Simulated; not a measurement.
Results of a calculation; reference values are marked as such.
Species: Tc XXIV. Configuration: [Ne] 3s1 3p6 3d2 4s1 (not the ground configuration).

Level of theory: Dirac Kohn-Sham, BLYP, spin-unpolarised, spherical densities, point nucleus; open shells fill j = l - 1/2 first (a radial shooting solver on a logarithmic mesh with Libxc functionals).

Energy parts (eV):
part                       energy
total                 -107282.808
kinetic                111799.156
electron-nucleus      -239644.283
Hartree                 23185.462
exchange-correlation    -2623.144

Orbitals (lengths in bohr, moments of r in powers of bohr; r(max) is where P^2 peaks):
| orbital | occ. | eigenvalue (eV) | r(max) | <r> | small-component weight |
|---|---|---|---|---|---|
| 1s1/2 | 2 | -21841.22 | 0.02228 | 0.03428 | 2.46e-02 |
| 2s1/2 | 2 | -3937.512 | 0.1259 | 0.1482 | 5.14e-03 |
| 2p1/2 | 2 | -3712.630 | 0.09788 | 0.1262 | 5.13e-03 |
| 2p3/2 | 4 | -3592.972 | 0.1017 | 0.1307 | 4.96e-03 |
| 3s1/2 | 1 | -1327.244 | 0.3530 | 0.3794 | 1.70e-03 |
| 3p1/2 | 2 | -1245.084 | 0.3367 | 0.3662 | 1.66e-03 |
| 3p3/2 | 4 | -1219.446 | 0.3444 | 0.3739 | 1.62e-03 |
| 3d3/2 | 2 | -1088.515 | 0.2775 | 0.3337 | 1.51e-03 |
| 3d5/2 | 0 | -1082.939 | 0.2796 | 0.3360 | 1.50e-03 |
| 4s1/2 | 1 | -643.6679 | 0.7441 | 0.7522 | 7.54e-04 |

The highest occupied level is 4s1/2 at -643.67 eV. The configuration is held as typed, so some empty levels lie below it. The density falls to 0.001 e/bohr^3 at r = 1.50 bohr. Summed over all electrons, <r^2> = 2.191 bohr^2, which gives a Langevin (diamagnetic) susceptibility term of -1.74 x 10^-6 cm^3/mol.

Run on one thread of a shared host, so times are rough (Arm Neoverse N1): 0.11 s of CPU time, 0.11 s wall, 14 iterations on 2476 mesh points.
